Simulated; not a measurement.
Values are calculated unless marked as measured or tabulated.
Charge is removed step by step from the 6p down level of neutral bohrium, starting from [Hg] 5f14 6p(up 3, down 3) 6d5 7s2. Level of theory: non-relativistic Kohn-Sham, PBE, spin-polarised, spherical densities, point nucleus; open shells are filled with parallel spins first (spin-orbit coupling, left out, can overturn this in heavy ions); relativity is left out, which matters for an element this heavy (a radial shooting solver on a logarithmic mesh with Libxc functionals).

removed (e),E - E(0) (eV),eigenvalue (eV),E minus straight line (eV)
0,0.000,-37.044,0.000
0.1,3.753,-38.010,-0.460
0.2,7.603,-38.995,-0.822
0.3,11.552,-39.999,-1.084
0.4,15.603,-41.020,-1.245
0.5,19.757,-42.057,-1.304
0.6,24.015,-43.110,-1.258
0.7,28.379,-44.176,-1.106
0.8,32.851,-45.257,-0.846
0.9,37.431,-46.350,-0.478
1,42.121,-47.456,0.000

Removing the whole electron costs 42.121 eV by Delta-SCF, against 37.044 eV from minus the eigenvalue at the starting occupation. Slater's transition state (half an electron removed) gives 42.057 eV. Integrating minus the eigenvalue over the occupation (Janak's theorem) gives 42.121 eV. The mean slope of the eigenvalue, de/dn, is 10.4 eV per electron.

Timing: 11 timed runs behind this took 0.36 to 0.39 s of wall time each (median 0.36 s), on one thread (processor not recorded).
